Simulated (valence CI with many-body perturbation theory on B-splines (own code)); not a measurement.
## Hyperfine factors and g values of Ac84+

Computed by valence CI with perturbative core correlation (CI+MBPT): three valence electrons over a frozen Dirac-Fock core [He], a basis of 11 s, 11 p, 10 d, 8 f, 5 g, 2 h functions for each j, with the one-electron correlation potential Σ1, the two-electron term Σ2, the three-electron term Σ3, Breit, model QED; selected CI, second order for the rest, scaled by the run's own slope (own B-spline code, finite nucleus).

The last digits are not significant, and no measured levels were compared; by estimate large intervals hold to a few tenths of a per cent, small ones and those within an open d or f shell to about a per cent.

A/g_I is the dipole constant over the nuclear g factor μ/I (μ in nuclear magnetons, uniformly magnetised nucleus), B/Q the quadrupole constant per barn. Both hold the static response of the core; the bare values leave it out. Large factors of s and p1/2 electrons are usually good to 5 to 10 %; those of open d and f shells near neutrality can be off by tens of per cent, and small factors of p3/2, d and f electrons come from cancelling terms and can be off by a factor of two or in sign, in half-filled shells by more. B is blank for J = 1/2, where it vanishes, and for nearly pure S terms. Energies count from the lowest level.

Levels are named by their leading jj configuration (3d3/2^4 stands for four electrons in 3d with j = 3/2), which in mixed levels can hold well under half, so a name can repeat and another be missing. Letters in brackets count levels of one name in rising energy.

| Level | E (eV) | g | A/g_I (MHz) | A/g_I bare | B/Q (MHz/b) | B/Q bare |
| --- | --- | --- | --- | --- | --- | --- |
| (2s^2 2p1/2) J=1/2 | 0 | 0.588 | 2.01e+07 | 2.00e+07 |  |  |
| (2s 2p1/2^2) J=1/2 | 381 | 1.965 | 5.84e+07 | 5.78e+07 |  |  |
| (2s^2 2p3/2) J=3/2 | 3477 | 1.280 | 1570000 | 1600000 | 3230000 | 3230000 |
| (2s 2p1/2 2p3/2) J=3/2 [a] | 3748 | 1.594 | 1.32e+07 | 1.31e+07 | 2530000 | 2530000 |
| (2s 2p1/2 2p3/2) J=5/2 | 3791 | 1.277 | 1.67e+07 | 1.66e+07 | 2970000 | 2970000 |
| (2s 2p1/2 2p3/2) J=1/2 | 3890 | 1.276 | -2.36e+07 | -2.33e+07 |  |  |
| (2s 2p1/2 2p3/2) J=3/2 [b] | 3890 | 0.960 | -58800 | 30200 | 1520000 | 1520000 |
| (2p1/2^2 2p3/2) J=3/2 | 4280 | 1.287 | 1480000 | 1540000 | 3150000 | 3160000 |
| (2s 2p3/2^2) J=5/2 | 7243 | 1.402 | 1.30e+07 | 1.29e+07 | 249000 | 249000 |
| (2s 2p3/2^2) J=1/2 | 7385 | 1.907 | 5.89e+07 | 5.83e+07 |  |  |
| (2s 2p3/2^2) J=3/2 | 7386 | 1.151 | -9920000 | -9750000 | -201000 | -201000 |
| (2p1/2 2p3/2^2) J=3/2 | 7690 | 1.418 | -2250000 | -2150000 | 99700 | 99800 |
| (2p1/2 2p3/2^2) J=5/2 | 7711 | 1.141 | 5240000 | 5270000 | -7940 | -7950 |
| (2p1/2 2p3/2^2) J=1/2 | 7789 | 0.588 | 2.02e+07 | 2.01e+07 |  |  |
| (2p3/2^3) J=3/2 | 11224 | 1.273 | 1510000 | 1580000 | -3260000 | -3270000 |
| (2s^2 3s) J=1/2 | 16597 | 1.970 | 1.74e+07 | 1.73e+07 |  |  |
| (2s^2 3p1/2) J=1/2 | 16718 | 0.643 | 6160000 | 6150000 |  |  |
| (2s 2p1/2 3s) J=1/2 [a] | 16852 | 2.343 | 3.42e+07 | 3.38e+07 |  |  |
| (2s 2p1/2 3s) J=3/2 | 16885 | 1.501 | 3.21e+07 | 3.19e+07 | -154000 | -154000 |
| (2s 2p1/2 3s) J=1/2 [b] | 16929 | 0.648 | 3.00e+07 | 2.98e+07 |  |  |
| (2s 2p1/2 3p1/2) J=1/2 [a] | 16955 | 0.240 | -2850000 | -2740000 |  |  |
| (2s 2p1/2 3p1/2) J=3/2 | 16987 | 1.056 | 2.85e+07 | 2.83e+07 | -149000 | -149000 |
| (2s 2p1/2 3p1/2) J=1/2 [b] | 17053 | 1.872 | 5.96e+07 | 5.91e+07 |  |  |
| (2p1/2^2 3s) J=1/2 | 17300 | 1.972 | 1.70e+07 | 1.68e+07 |  |  |
| (2p1/2^2 3p1/2) J=1/2 | 17393 | 0.633 | 6230000 | 6210000 |  |  |
| (2s^2 3p3/2) J=3/2 | 17745 | 1.310 | 487000 | 500000 | 1030000 | 1030000 |
| (2s^2 3d3/2) J=3/2 | 17816 | 0.776 | 305000 | 305000 | 199000 | 200000 |
| (2s 2p1/2 3p3/2) J=3/2 [a] | 17999 | 1.377 | 2460000 | 2450000 | 1010000 | 1010000 |
| (2s 2p1/2 3p3/2) J=5/2 | 18032 | 1.284 | 1.50e+07 | 1.49e+07 | 832000 | 833000 |
| (2s 2p1/2 3p3/2) J=3/2 [b] | 18042 | 1.230 | 8930000 | 8870000 | 327000 | 327000 |
| (2s 2p1/2 3p3/2) J=1/2 | 18046 | 1.338 | -2.55e+07 | -2.53e+07 |  |  |
| (2s 2p1/2 3d3/2) J=3/2 [a] | 18057 | 0.577 | -4680000 | -4610000 | 194000 | 195000 |
| (2s^2 3d5/2) J=5/2 | 18077 | 1.187 | 1270000 | 1260000 | 260000 | 261000 |
| (2s 2p1/2 3d3/2) J=5/2 | 18093 | 0.977 | 1.60e+07 | 1.59e+07 | 56600 | 57500 |
| (2s 2p1/2 3d3/2) J=3/2 [b] | 18113 | 1.115 | 1.56e+07 | 1.55e+07 | 154000 | 155000 |
| (2s 2p1/2 3d3/2) J=1/2 | 18118 | 0.447 | -2.59e+07 | -2.57e+07 |  |  |
| (2s 2p1/2 3d5/2) J=5/2 [a] | 18323 | 1.287 | 3440000 | 3400000 | 213000 | 214000 |
| (2s 2p1/2 3d5/2) J=7/2 | 18358 | 1.204 | 1.14e+07 | 1.13e+07 | 52500 | 53600 |
| (2s 2p1/2 3d5/2) J=3/2 | 18371 | 1.141 | -1.45e+07 | -1.43e+07 | 166000 | 167000 |
| (2s 2p1/2 3d5/2) J=5/2 [b] | 18372 | 1.074 | 1340000 | 1350000 | 291000 | 292000 |

Take the isotope of mass number 227, with I = 3/2, μ = 1.1 μN and Q = 1.74 b. What is the hyperfine structure of (2s 2p1/2 2p3/2) J=3/2 [a]?

From the table A = 9690000 MHz, B = 4400000 MHz. Shifts from the centre of gravity in MHz: F = 0: -3.08e+07, F = 1: -2.55e+07, F = 2: -1.06e+07, F = 3: 2.29e+07.

Run time: the calculation behind this took 33 s (wall time) on one thread of AMD EPYC 9R45 (Zen 5). The host was shared with other jobs, which can slow a run.
